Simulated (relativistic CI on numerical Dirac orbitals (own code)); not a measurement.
# Np³⁺: 5f valence photoemission

Computed with this model: Dirac-Coulomb-Breit CI, separate exchange-only KLI orbitals for each configuration, QED by a radiative potential, valence Slater integrals scaled by 0.7, multiplet model of photoemission in the sudden approximation; configurations [Rn] 5f4 → [Rn] 5f3; 300 K; Lorentzian 0.2 eV and Gaussian 0.3 eV FWHM. Energies are those of the free ion, without screening or charge transfer. The energies are binding energies and can lie tens of eV above those of solids. S is read from ⟨S²⟩ = S(S + 1).

free ion: ground-state S = 1.84, centroid 32.40 eV. Peaks (eV, height): 31.8 (100), 32.4 (19), 32.9 (22), 33.5 (35).

Strongest unbroadened transitions for free ion:

```tsv
Energy (eV)	Relative strength
31.75	100.0
32.44	12.1
32.90	15.5
33.02	0.6
33.21	0.5
33.36	21.0
33.54	0.9
33.57	0.2
33.61	18.7
33.93	5.6
34.10	0.0
34.38	0.2
34.43	0.6
34.50	0.5
34.63	0.1
34.79	0.0
34.87	0.0
35.51	0.0
```
